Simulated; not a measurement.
Rn13+, configuration [Kr] 4d10 4f14 5s1 5p6 5d6 (not the ground configuration). Calculated with a radial shooting solver on a logarithmic mesh with Libxc functionals: scalar-relativistic Kohn-Sham, LDA (Slater exchange, Perdew-Wang correlation), spin-polarised, spherical densities, finite nucleus; open shells are filled with parallel spins first (spin-orbit coupling, left out, can overturn this in heavy ions); Fermi nuclear charge, rms radius 5.6915 fm.

Normalised radial functions P(r) = r R(r), r in bohr:

| r | 4f down |
|---|---|
| 0.001731 | 0.0000 |
| 0.002603 | 0.0000 |
| 0.003914 | 0.0000 |
| 0.005839 | 0.0000 |
| 0.008781 | 0.0002 |
| 0.01321 | 0.0007 |
| 0.01986 | 0.0029 |
| 0.02986 | 0.0115 |
| 0.04491 | 0.0429 |
| 0.06753 | 0.1413 |
| 0.1016 | 0.3931 |
| 0.1527 | 0.8714 |
| 0.2297 | 1.4342 |
| 0.3454 | 1.6258 |
| 0.5152 | 1.1965 |
| 0.7748 | 0.5094 |
| 1.165 | 0.1038 |
| 1.752 | 0.0072 |
| 2.635 | 0.0001 |

4f down: eigenvalue -451.96 eV, 0 radial nodes, <r> = 0.402 bohr, 90 % of the charge inside 0.629 bohr.

The calculation behind this took 0.2 s of wall time on one thread (processor not recorded).
